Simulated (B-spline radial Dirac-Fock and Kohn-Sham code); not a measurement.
**5f7/2 photoionisation of Hs⁶⁺ near threshold**

System: the Hs⁶⁺ ion, configuration [Rn] 5f14 6d2 (predicted ground configuration). The computed 5f7/2 threshold is 122.4 eV; without correlation, outer thresholds are uncertain by 1 to 2 eV. With an open shell the threshold is an average over the terms of the final ion.

Calculated with an atomic code on a B-spline grid, using Dirac-Hartree-Slater photoionisation with all multipoles and Dirac-Fock thresholds. Interchannel coupling and autoionising resonances are not included, so magnitudes near threshold are approximate.

```csv
kinetic energy (eV),σ (Mb),β
1.5,17.3,0.58
2.3,17.4,0.55
3.7,17.4,0.50
5.7,17.4,0.45
9.0,17.1,0.39
14.0,16.1,0.34
21.9,14.0,0.32
34.2,10.3,0.36
53.5,5.80,0.51
83.7,2.01,0.87
130.9,0.299,1.64
204.6,0.0989,-0.97
319.9,0.288,-0.22
```

The cross section has a minimum of 0.090 Mb near 164 eV kinetic energy, a Cooper minimum, where a dipole matrix element changes sign; it needs a radial node in the bound orbital. Its largest value, 17.4 Mb, lies 4 eV above threshold. β ranges from -0.97 (at 204.6 eV) to 1.64.
